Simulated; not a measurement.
Reactions of CH$_{3}$ClF$_{2}$Si, SMILES `FC[SiH](F)Cl`.

Calculated with an electronic-structure code (gas phase, PBE0-D4/def2-TZVP geometries, no zero-point term in ΔE). CCSD(T)/CBS adds triple-zeta CCSD(T) − MP2 to the extrapolated MP2 energy (def2 sets, frozen cores). This one scheme is used for every species. Triplets are unrestricted, without spin–orbit coupling. Each species was taken in one conformer, which may not be the lowest.

(1) Order these by ΔE at CCSD(T)/CBS, lowest first. (Best estimate.)
A. `FC[SiH](F)Cl` → `[CH2]` (triplet) + `F[SiH](F)Cl`
B. `FC[SiH](F)Cl` + H–F → `FC[SiH](F)F` + HCl
C. `FC[SiH](F)Cl` + H₂S → `FC[SiH](S)Cl` + H–F
D. `FC[SiH](F)Cl` + SiH₄ → `FC[SiH]([SiH3])Cl` + H–F
E. `FC[SiH](F)Cl` + `CBN` → `CBNCF` + `F[SiH2]Cl`
F. `FC[SiH](F)Cl` → `[CH]F` + `F[SiH2]Cl`
G. `FC[SiH](F)Cl` + H₂O → `O[SiH](Cl)CF` + H–F
H. `FC[SiH](F)Cl` + `[AlH3]` → `FC[SiH](F)[AlH2]` + HCl

Largest T1 diagnostic: 0.018, for `[CH]F`.

Answers

(1) B (-0.45 eV), E (+0.20 eV), G (+0.38 eV), C (+0.82 eV), H (+1.21 eV), D (+1.45 eV), A (+2.19 eV), F (+3.98 eV).

Wall-clock times of runs on species here: PBE0-D4/def2-TZVP relaxation (18 runs), 0.6 to 44 s each. They ran on 2 to 4 threads of various AMD EPYC and Arm Neoverse processors (where recorded). Some shared hosts; development build.
